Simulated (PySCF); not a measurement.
Intended: H$_{5}$OSi$_{2}$ (SMILES [SiH2]O[SiH3]), doublet, geometry from GFN2-xTB, MP2/6-31G run with PySCF.

The PySCF input:
```python
from pyscf import gto, scf, mp

mol = gto.M(
    atom='''
Si
O  1 1.623819
Si 2 1.617477 1 160.996528
H  1 1.456075 2 108.163928 3 -63.024767
H  1 1.456054 4 115.786657 2 -121.356211
H  3 1.462615 2 107.917761 1 -51.188750
H  3 1.461923 6 111.236344 2 -117.503556
H  3 1.459734 7 112.767355 6 127.412077
''',
    basis='6-31g',
    charge=0,
    spin=2,
    verbose=4,
)

mf = scf.UHF(mol)
mf.kernel()

pt = mp.MP2(mf)
pt.kernel()
print('E(MP2) = %.10f' % pt.e_tot)
```

Output, abridged:

```
Traceback (most recent call last):
  File "input.py", line 3, in <module>
  File "site-packages/pyscf/gto/mole.py", line 119, in M
  File "site-packages/pyscf/gto/mole.py", line 2604, in build
  File "site-packages/pyscf/gto/mole.py", line 2392, in nelec
RuntimeError: Electron number 41 and spin 2 are not consistent
Note mol.spin = 2S = Nalpha - Nbeta, not 2S+1
```

Why isn't this the intended calculation, and what should change?

spin was given the multiplicity 2S+1, but PySCF reads 2S. The program stops before any SCF cycle: `RuntimeError: Electron number 41 and spin 2 are not consistent`. Mend: spin=1.
```diff
     charge=0,
-    spin=2,
+    spin=1,
 )
```
The mended run converges to -655.71967 Eh.
